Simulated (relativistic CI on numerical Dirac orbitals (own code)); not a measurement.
# Energy levels of Th LXXXIII

Calculated at this level of theory: Dirac-Coulomb-Breit CI, separate exchange-only KLI orbitals for each configuration, model QED, unscaled Slater integrals (own radial code, finite nucleus).

Configurations in the expansion (outside the closed core 1s2): 2s²2p⁴, 2s2p⁵, 2p⁶, 2s²2p³3s, 2s²2p³3p, 2p⁵3s, 2s²2p³3d, 2p⁵3p, 2p⁵3d, 2s2p⁴3s, 2s2p⁴3p, 2s2p⁴3d, 2s²2p³4s, 2s²2p³4p, 2s²2p³4d, 2s²2p³4f. Levels of other configurations are missing.

The lowest level is 2s²2p⁴ ³P2, with 67 % of that term; Hund's rules for 2s²2p⁴ give ³P with J = 2, in agreement.

```tsv
No.	Configuration	Term	J	E (eV)	%	Next component (%)	jj configuration (%)
1	2s²2p⁴	³P	2	0.0	67	33 ¹D	2p3/2^2 (100)
2	2s²2p⁴	¹S	0	82.7	66	34 ³P	2p3/2^2 (100)
3	2s²2p⁴	³P	1	3543.3	100		2p1/2 2p3/2^3 (100)
4	2s²2p⁴	¹D	2	3560.9	67	33 ³P	2p1/2 2p3/2^3 (100)
5	2s2p⁵	³P°	2	4106.2	100		2s 2p3/2^3 (100)
6	2s2p⁵	¹P°	1	4219.9	65	35 ³P°	2s 2p3/2^3 (100)
7	2s²2p⁴	³P	0	7151.1	66	34 ¹S	2p3/2^4 (100)
8	2s2p⁵	³P°	0	7669.4	100		2s 2p1/2 2p3/2^4 (100)
9	2s2p⁵	³P°	1	7712.4	65	35 ¹P°	2s 2p1/2 2p3/2^4 (100)
10	2p⁶	¹S	0	8375.3	99		closed (99)
11	2s²2p³3s	³P°	2	12741.9	49	23 ⁵S°	2p3/2 3s (100)
12	2s²2p³3s	¹P°	1	12753.9	33	28 ³D°	2p3/2 3s (100)
13	2s²2p³3p	³P	1	12911.7	33	19 ⁵P	2p3/2 3p1/2 (100)
14	2s²2p³3p	³D	2	12912.0	26	22 ¹D	2p3/2 3p1/2 (100)
15	2s²2p³3p	³D	3	13931.4	51	23 ⁵P	2p3/2 3p3/2 (100)
16	2s²2p³3p	³P	1	13932.6	34	29 ¹P	2p3/2 3p3/2 (100)
17	2s²2p³3p	³P	2	13971.3	46	22 ¹D	2p3/2 3p3/2 (100)
18	2s²2p³3p	³P	0	14006.9	68	32 ¹S	2p3/2 3p3/2 (100)
19	2s²2p³3d	³D°	2	14083.7	33	29 ³F°	2p3/2 3d3/2 (100)
20	2s²2p³3d	³F°	3	14093.2	27	23 ¹F°	2p3/2 3d3/2 (100)
21	2s²2p³3d	³D°	1	14099.0	36	27 ³P°	2p3/2 3d3/2 (100)
22	2s²2p³3d	³P°	0	14106.9	66	23 ⁵D°	2p3/2 3d3/2 (100)
23	2s²2p³3d	³F°	4	14321.1	52	23 ⁵D°	2p3/2 3d5/2 (100)
24	2s²2p³3d	³D°	2	14336.6	34	29 ³P°	2p3/2 3d5/2 (100)
25	2s²2p³3d	³D°	3	14355.4	49	21 ¹F°	2p3/2 3d5/2 (100)
26	2s²2p³3d	³D°	1	14373.7	31	30 ¹P°	2p3/2 3d5/2 (100)
27	2s²2p³3s	⁵S°	2	16270.3	55	35 ³D°	2p1/2 2p3/2^2 3s (100)
28	2s²2p³3s	³S°	1	16286.4	56	44 ³D°	2p1/2 2p3/2^2 3s (100)
29	2s²2p³3s	³D°	3	16293.4	100		2p1/2 2p3/2^2 3s (100)
30	2s²2p³3s	¹D°	2	16306.1	68	31 ³D°	2p1/2 2p3/2^2 3s (100)
31	2s²2p³3s	³P°	0	16370.6	100		2p1/2 2p3/2^2 3s (100)
32	2s²2p³3s	³P°	1	16374.0	67	33 ¹P°	2p1/2 2p3/2^2 3s (100)
33	2s²2p³3p	⁵P	1	16434.1	46	22 ³D	2p1/2 2p3/2^2 3p1/2 (100)
34	2s²2p³3p	³F	2	16441.6	34	28 ³P	2p1/2 2p3/2^2 3p1/2 (100)
35	2s²2p³3p	³F	3	16456.2	44	33 ¹F	2p1/2 2p3/2^2 3p1/2 (100)
36	2s²2p³3p	³P	2	16519.6	49	22 ¹D	2p1/2 2p3/2^2 3p1/2 (99)
37	2s²2p³3p	³D	1	16530.6	74	22 ¹P	2p1/2 2p3/2^2 3p1/2 (100)
38	2s²2p³3p	³P	0	16601.5	66	34 ¹S	2p1/2 2p3/2^2 3p1/2 (99)
39	2s2p⁴3s	⁵P	3	16757.1	68	31 ³D	2s 2p3/2^2 3s (100)
40	2s2p⁴3s	³P	2	16799.3	58	19 ³D	2s 2p3/2^2 3s (99)
41	2s2p⁴3s	³S	1	16905.4	66	20 ⁵P	2s 2p3/2^2 3s (100)
42	2s2p⁴3s	¹P	1	16916.1	35	34 ³D	2s 2p3/2^2 3s (100)
43	2s2p⁴3s	³P	2	16926.9	58	19 ¹D	2s 2p3/2^2 3s (100)
44	2s2p⁴3p	³D°	3	16935.6	41	23 ⁵D°	2s 2p3/2^2 3p1/2 (100)
45	2s2p⁴3p	⁵P°	2	16936.4	29	26 ³P°	2s 2p3/2^2 3p1/2 (100)
```

Energies count from the lowest computed level; ° marks odd parity. Filled j subshells are mostly left out of the jj labels.

The mean weight of the leading LS term, summed over parents, in these 45 levels is 57 %, and that of the leading jj configuration (from the same eigenvectors) 100 %, so jj coupling describes them better and the LS labels are nominal.

At this charge energies of transitions that change n are usually good to better than 1 %, and those within a shell (Δn = 0) to a few per cent.

LS names give the leading component of a level, which can be under half, so a name can repeat, a term be missing and a line seem to break the LS rules.

Time and hardware: the run behind this took 1 s on one thread (processor not recorded).
